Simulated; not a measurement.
`C[Si]1(F)CS1` + `[BH]1C=[CH][AlH]1` → `C[SiH]1CS1` + `F[C]1=C[BH][AlH]1`  (redistribution)

Isolated molecules relaxed with PBE0-D4/def2-TZVP; ΔE leaves out vibrations. CCSD(T)/CBS adds triple-zeta CCSD(T) − MP2 to the extrapolated MP2 energy (def2 sets, frozen cores). Functionals use def2-TZVPP. B3LYP here is the variant with VWN-RPA as its local correlation; programs differ in this.

`C[Si]1(F)CS1`:

```xyz
10

C    -0.841   -0.303   -1.321
Si    0.445    0.333   -0.164
F     0.970    1.736   -0.708
C     0.426    0.101    1.644
S     1.786   -0.911    0.800
H    -1.640    0.431   -1.447
H    -0.403   -0.503   -2.301
H    -1.264   -1.231   -0.933
H    -0.313   -0.525    2.136
H     0.835    0.870    2.294
```

`[BH]1C=[CH][AlH]1`:

Cartesian coordinates in Å:
```
B -0.472 -0.835 -0.872
C 0.091 -0.763 0.557
C 0.060 0.558 0.928
Al 0.192 1.124 -0.926
H -1.144 -1.713 -1.318
H 0.287 -1.579 1.257
H 0.046 0.858 1.976
H 0.940 2.351 -1.603
```

`C[SiH]1CS1`:

Z-matrix (Å, degrees):
```
C
Si 1 1.856
H 1 1.092 2 110.6
H 1 1.091 2 110.1 3 119.9
H 1 1.093 2 110.6 3 -119.6
C 2 1.839 1 120.9 3 -150.2
S 2 2.090 1 120.2 3 -83.7
H 2 1.481 1 113.5 3 62.0
H 6 1.086 2 120.0 1 3.0
H 6 1.086 2 120.5 1 -147.5
```

`F[C]1=C[BH][AlH]1`:

Cartesian coordinates in Å:
```
F 0.830 2.108 -0.688
C 0.435 0.877 -0.393
C -0.449 0.636 0.626
B -0.692 -0.875 0.696
Al 0.641 -1.019 -0.908
H -0.864 1.439 1.238
H -1.408 -1.438 1.464
H 1.507 -1.727 -2.036
```

```tsv
level	ΔE (kJ/mol)
PBE-D4	161.2
r2SCAN-D4	177.1
B3LYP-D4	174.4
ωB97X-V	173.7
ωB97M-V	178.3
SCS-MP2/def2-TZVPP	186.9
CCSD(T)/def2-TZVPP	182.4
CCSD/CBS(def2)	188.3
```

What does CCSD(T)/CBS give? (Best estimate.)

Computed: +186.2 kJ/mol. The listed levels differ from it by -25.0, -9.1, -11.8, -12.5, -7.9, 0.7, -3.8, 2.1 kJ/mol.

Largest T1 diagnostic among the species: 0.014.

From PBE to PBE0 (25 % exact exchange), in def2-TZVPP and without D4, ΔE moves by +8.6 kJ/mol.

CCSD(T)/CBS has its own doubt, a few kJ/mol and more with outer-core shells, so smaller differences from it don't rank the levels.

Wall times of runs on species here (8 to 10 atoms): PBE-D4/def2-TZVPP single point (4 runs), 1.5 to 4 s each on 2 to 4 threads; B3LYP-D4/def2-TZVPP single point (4 runs), 2.3 to 8 s each on 2 to 4 threads; wB97X-V/def2-TZVPP single point (4 runs), 3.9 to 14 s each on 2 to 4 threads; B97M-V/def2-TZVPP single point (3 runs), 3.9 to 15 s each on 2 threads; PBE0-D4/def2-TZVP relaxation (4 runs), 16 to 38 s each on 2 to 4 threads; PBE0-D4/def2-TZVP vibrational analysis (3 runs), 57 s to 3.3 min each on 2 threads. They ran on Arm Neoverse V1 or Intel Xeon Platinum 8581C. The hosts were shared, and the program was a development build.
